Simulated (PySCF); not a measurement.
B3LYP has the VWN-RPA correlation part, as in Gaussian. 

```xyz
29

O     -0.0134     0.0112    -0.0135
Be     0.7653     0.9783     1.1191
Be     1.1215    -0.7620    -0.9826
Be    -0.9882     0.9757    -0.9788
Be    -0.9706    -1.1241     0.7733
O      2.3720     0.5837     1.2554
O      2.6378    -0.1698    -0.8202
C      3.0764     0.2406     0.2797
H      4.1749     0.3052     0.3957
O      0.7726     2.5640     0.6893
O     -0.3111     2.4466    -1.2527
C      0.3608     3.0520    -0.3870
H      0.6139     4.1094    -0.5916
O      0.1563     0.8388     2.6316
O     -0.5756    -1.2462     2.3814
C     -0.2464    -0.2607     3.0787
H     -0.3169    -0.3665     4.1780
O      0.7091    -0.7385    -2.5736
O     -1.2593     0.2953    -2.4487
C     -0.3755    -0.3471    -3.0603
H     -0.5712    -0.5928    -4.1211
O      1.2385    -2.3765    -0.6159
O     -0.8246    -2.6383     0.1734
C      0.2650    -3.0783    -0.2623
H      0.3731    -4.1768    -0.3404
O     -2.4562     1.2424    -0.2949
O     -2.5601    -0.7046     0.7811
C     -3.0552     0.3704     0.3748
H     -4.1127     0.5689     0.6324
```

Charge 0, multiplicity 1.

### Question
Give the Mulliken and meta-Löwdin atomic charges from B3LYP-D3(BJ)/def2-SVP // PBE0-D3(BJ)/def2-SVP (PySCF).

### Answer

| atom | Mulliken (e) | meta-Löwdin (e) |
|---|---|---|
| O1 | -0.88 | -1.36 |
| Be2 | 0.55 | 1.36 |
| Be3 | 0.55 | 1.36 |
| Be4 | 0.59 | 1.36 |
| Be5 | 0.55 | 1.36 |
| O6 | -0.34 | -0.62 |
| O7 | -0.35 | -0.62 |
| C8 | 0.42 | 0.46 |
| H9 | 0.04 | 0.10 |
| O10 | -0.34 | -0.62 |
| O11 | -0.34 | -0.62 |
| C12 | 0.41 | 0.46 |
| H13 | 0.04 | 0.10 |
| O14 | -0.35 | -0.62 |
| O15 | -0.34 | -0.61 |
| C16 | 0.42 | 0.46 |
| H17 | 0.04 | 0.10 |
| O18 | -0.34 | -0.62 |
| O19 | -0.34 | -0.62 |
| C20 | 0.41 | 0.46 |
| H21 | 0.04 | 0.10 |
| O22 | -0.34 | -0.61 |
| O23 | -0.35 | -0.62 |
| C24 | 0.42 | 0.46 |
| H25 | 0.04 | 0.10 |
| O26 | -0.34 | -0.62 |
| O27 | -0.34 | -0.62 |
| C28 | 0.41 | 0.46 |
| H29 | 0.04 | 0.10 |
